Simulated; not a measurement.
Consider the ligand exchange at the Si–S bond: `C=CS[Si](Cl)(Cl)Cl` + H₂S → `S[Si](Cl)(Cl)Cl` + `C=CS`.

Gas-phase electronic energies from the program, PBE0-D4/def2-TZVP geometries. CCSD(T)/CBS is the MP2 limit (def2-TZVPP, def2-QZVPP) plus CCSD(T) − MP2 in def2-TZVPP, frozen cores. This one scheme is used for every species. DFT in def2-TZVPP. One conformer a species, not always the lowest.

Task: Is it downhill or uphill in electronic energy at CCSD(T)/CBS, and by how much? (An estimate is asked.)

Result: Computed: Nearly level: ΔE = -0.01 eV.

Task: What do these levels give: r2SCAN-D4, ωB97X-V, SCS-MP2/def2-TZVPP, HF/def2-QZVPP, MP2/def2-QZVPP, MP2/CBS(def2)? (Estimate.)

Result: The calculation gave: r2SCAN-D4 -0.04, ωB97X-V -0.04, SCS-MP2/def2-TZVPP -0.02, HF/def2-QZVPP -0.15, MP2/def2-QZVPP 0.01, MP2/CBS(def2) 0.01 eV.

Largest T1 diagnostic among the species: 0.012.

The D4 term adds +0.12 eV with B3LYP and +0.07 eV with PBE0; it sums over pairs of atoms, weighted by their polarisabilities, and B3LYP, whose exchange is more repulsive, gets the larger term. In def2-TZVPP, CCSD(T) changes the Hartree–Fock value by +0.14 eV (the triples alone add +0.03 eV) and MP2 changes it by +0.16 eV.

B3LYP here is the variant with VWN-RPA as its local correlation; programs differ in this.

Wall times of runs on species here (3 to 10 atoms): PBE0-D4/def2-TZVPP single point (4 runs), 0.25 to 6 s each on 2 to 4 threads, plus one NVIDIA H100 GPU for one of the runs; CCSD(T)/def2-QZVPP single point (2 runs), 8 s to 5.6 min each on 2 to 4 threads. They ran on various AMD EPYC, Arm Neoverse and Intel Xeon processors (where recorded). Some hosts and some GPUs were shared with other jobs. The program was a development build.
